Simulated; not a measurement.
Z-matrix (Å, degrees):
```
C
N 1 1.443
H 1 1.098 2 112.4
H 1 1.098 2 112.5 3 121.5
H 1 1.092 2 109.6 3 -119.4
Ti 2 1.896 1 133.3 3 118.5
H 2 1.014 1 111.6 3 -63.8
N 6 1.897 2 110.4 1 -101.0
N 6 1.896 2 110.3 1 18.1
N 6 1.897 2 107.8 1 138.4
C 8 1.443 6 133.2 2 -18.7
H 8 1.014 6 115.1 2 159.0
C 9 1.443 6 133.2 2 100.4
H 9 1.014 6 115.1 2 -82.1
C 10 1.443 6 133.1 2 139.6
H 10 1.014 6 115.2 2 -37.9
H 11 1.098 8 112.5 6 120.1
H 11 1.098 8 112.4 6 -118.4
H 11 1.092 8 109.6 6 1.0
H 13 1.092 9 109.6 6 0.8
H 13 1.098 9 112.5 6 119.9
H 13 1.098 9 112.4 6 -118.6
H 15 1.092 10 109.6 6 -1.0
H 15 1.098 10 112.5 6 -120.1
H 15 1.098 10 112.4 6 118.4
```

The species carries charge 0 and has multiplicity 1.

(1) List the ωB97M-V/def2-TZVPP orbital energies in eV. (An estimate is asked.)

Answers

(1) The program gave: Occupied: -4879.14, -547.74, -456.25, -456.25, -456.24, -393.57, -393.57, -393.56, -393.56, -281.64, -281.64, -281.64, -281.64, -68.30, -43.66, -43.62, -43.62, -26.41, -26.20, -26.20, -26.19, -20.60, -20.57, -20.50, -20.50, -15.43, -15.39, -15.24, -15.24, -14.15, -14.02, -14.02, -13.98, -13.89, -13.58, -13.58, -13.52, -11.40, -11.34, -11.34, -11.31, -9.37, -8.76, -8.48, -8.47. Lowest empty: 1.30, 1.79, 2.03, 2.44, 2.44, 2.62, 2.93, 3.21.

Wall-clock times of runs on this molecule (25 atoms): B97M-V/def2-TZVPP single point, 4 s; wB97M-V/def2-TZVPP single point, 6 s. They ran on one NVIDIA H100 GPU, with 4 threads of AMD EPYC 7R13. The hosts and some GPUs were shared, and the program was a development build.
